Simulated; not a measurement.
Coulomb parameter of the 5f shell of the americium ion Am2+ in the model configuration [Rn] 5f6 7p1, as a second difference U = [E(n + 0.25) + E(n - 0.25) - 2 E(n)] / (0.25)^2 with all orbitals relaxed. "Bare": the charge of the atom changes with n. "Screened": the 7p shell takes up the change at fixed total charge, which measures U(5f,5f) + U(7p,7p) - 2 U(5f,7p). Calculated with a radial shooting solver on a logarithmic mesh with Libxc functionals: Dirac Kohn-Sham, PBE, spin-unpolarised, spherical densities, point nucleus; open shells are shared between the two j in proportion to 2j + 1. Estimate both.

Answer. U(bare) = 13.305 eV, U(screened by 7p) = 4.999 eV.

Time and hardware: 5 timed runs behind this took 0.3 to 0.33 s of wall time each (median 0.31 s), on one thread of Arm Neoverse N1. The hosts were shared with other jobs.
